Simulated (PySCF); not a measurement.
C4H11O, charge +1, singlet, geometry from GFN2-xTB. Base run: B3LYP/STO-3G (PySCF).

PySCF was given this input:
```python
from pyscf import gto, scf, dft

mol = gto.Mole()
mol.atom = '''
    C    -2.24999774    0.05680657    0.65719871
    C    -0.91957854   -0.60356075    0.37784443
    O    -0.19265742    0.21989691   -0.60105836
    C     1.21783078   -0.12448274   -0.83262314
    C     2.12931606    0.36425592    0.26931634
    H    -2.83191991   -0.57923587    1.31812288
    H    -2.81664561    0.19265522   -0.26038291
    H    -2.12287966    1.01913361    1.14906141
    H    -0.32607304   -0.71148858    1.28845385
    H    -1.04972636   -1.57822269   -0.09606423
    H    -0.23940378    1.15398591   -0.30044584
    H     1.25496917   -1.20880613   -0.94553522
    H     1.46722061    0.34136857   -1.78909689
    H     1.91935754   -0.11527906    1.22209943
    H     3.15539598    0.12414714    0.00457424
    H     2.06554098    1.44445251    0.38726227
'''
mol.basis = 'sto-3g'
mol.charge = 1
mol.verbose = 4
mol.build()

mf = dft.RKS(mol)
mf.xc = 'b3lyp'
mf.kernel()
mo_i, mo_e, stable_i, stable_e = mf.stability(internal=True, external=True, return_status=True, nroots=6, tol=1e-6)
print('internally stable:', stable_i, ' externally stable:', stable_e)
if not stable_e:
    umf = mf.to_uhf() if not hasattr(mf, 'xc') else mf.to_uks()
    umf.scf_summary = {}
    umf.kernel(umf.make_rdm1(mo_e, umf.mo_occ))
```

The bond that is stretched is that between atoms 10 and 2. A test that says stable can miss a lower solution.

Variants of this job, named by their change:

| change | ΔE vs base (kcal/mol) | <S^2> | E after following the instability (Eh) | <S^2> there | HOMO-LUMO gap (eV) | stability test says |
|---|---|---|---|---|---|---|
| base | 0.000 | 0.000 | - | - | 11.99 | stable |
| bond × 1.25 | 19.42 | 0.000 | - | - | 11.76 | stable |
| bond × 1.5 | 57.79 | 0.000 | - | - | 9.77 | stable |
| bond × 1.8 | 102.8 | 0.000 | -230.96635 | 0.00 | 6.43 | external instability |
| bond × 2.2 | 148.1 | 0.000 | -230.89414 | 0.00 | 3.73 | external instability |
| bond × 3.0 | 191.0 | 0.000 | -230.90979 | 0.99 | 1.44 | external instability |

Where a bond breaks into two radicals, a solution with restricted orbitals usually stops being the lowest and lies too high; an unrestricted one lies lower at the price of spin contamination, which <S^2> shows.
